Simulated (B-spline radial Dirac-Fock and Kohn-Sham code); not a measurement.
The computed values come from a radial finite-basis atomic code: ΔSCF Dirac-Fock with Breit, self-energy and vacuum polarisation, finite nucleus, configuration average. Electron correlation is not included.

**Question.** An atom or ion in its tabulated ground configuration has these computed binding energies (the last is its least bound level). Which is it?

```
level  binding energy (eV)
   L2               7032.1
   M1               1671.4
   M2               1492.2
   M4               1071.2
   M5               1047.3
   N3                265.4
 N6,7                19.23
```

**Answer.** Pm²⁺: Z = 61 with 59 electrons, [Xe] 4f5.

**Question.** An atom or ion in its tabulated ground configuration has these computed binding energies (the last is its least bound level). Which is it?

| level | binding energy (eV) |
| --- | --- |
| K | 116420.2 |
| L2 | 24068.4 |
| M2 | 8548.3 |
| M3 | 7673.4 |
| M4 | 7156.1 |
| M5 | 6977.2 |
| N1 | 4370.1 |

**Answer.** Pa⁶¹⁺: Z = 91 with 30 electrons, [Ar] 3d10 4s2. The hydrogen-like estimate √(E/Ry) = 92.5 for the K level lies 1.5 above Z (screening lowers it, relativity raises it); the outermost level, at 4370.1 eV, fixes the charge.

**Question.** An atom or ion in its tabulated ground configuration has these computed binding energies (the last is its least bound level). Which is it?

```csv
level,binding energy (eV)
1s,2808.7
2s,485.5
2p,441.5
```

**Answer.** S⁹⁺: Z = 16 with 7 electrons, [He] 2s2 2p3. The hydrogen-like estimate √(E/Ry) = 14.4 for the K level lies 1.6 below Z; the outermost level, at 441.5 eV, fixes the charge.
